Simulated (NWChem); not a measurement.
```
           SMILES  formula  geometry optimised at
-  --------------  -------  ---------------------
A         CS[Te]S  CH4S2Te          PBE0/def2-SVP
B  [Cl][InH][CH3]  CH4ClIn          PBE0/def2-SVP
C      [F][Cd][F]     CdF2          PBE0/def2-SVP
D          N[Te]O   NH3TeO          PBE0/def2-SVP
```

Question: Rank by dipole moment, lowest first, as NWChem gives it at PBE0/STO-3G, non-relativistic. Flexible species stand in one conformer each, which need not be the lowest.

Answer: C (0.00 D), A (1.59 D), D (2.30 D), B (3.41 D)
